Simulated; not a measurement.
**A geometry optimisation of CH2CuGaSi+ with r2SCAN-D4/def2-SVP**

The starting geometry of this gas-phase doublet was optimised with GFN2-xTB.

```
atom    x (Å)    y (Å)    z (Å)
   C   0.3620   0.9857  -0.6074
  Cu  -0.9256   0.7256   0.8629
  Ga   2.4580  -1.5787  -0.8402
  Si   0.2292  -0.3788  -1.8977
   H   1.3684   1.0444  -0.1762
   H   0.1209   1.9697  -1.0046
```

**Question.** Predict what becomes of its bonds when it is optimised with r2SCAN-D4/def2-SVP.

**Answer.** A new bond forms, giving a structure given below by its coordinates. Contacts that close: Cu2–Si4 (3.19 → 2.38 Å).

The energy falls by 0.59 eV over 12 steps:

| step | E − E(last) (eV) |
| --- | --- |
| 1 | 0.591 |
| 2 | 0.334 |
| 3 | 0.111 |
| 5 | 0.016 |
| 6 | 0.008 |
| 7 | 0.002 |
| 8 | 0.001 |
| 10 | 0.000 |
| 11 | 0.000 |
| 12 | 0.000 |

Final geometry (Å):

```xyz
6

C     0.5041    1.2126   -0.6646
Cu   -0.8302    0.3604    0.5152
Ga    2.3465   -2.0090   -0.9364
Si    0.2351   -0.4020   -1.4683
H     1.3955    1.4999   -0.0804
H    -0.0381    2.1060   -1.0287
```

Frequencies at the end are all real (lowest 34 cm⁻¹). Open shells are spin-unrestricted. Run with an electronic-structure code, 3.3 min on 2 threads of Arm Neoverse V2, with other jobs on the host.
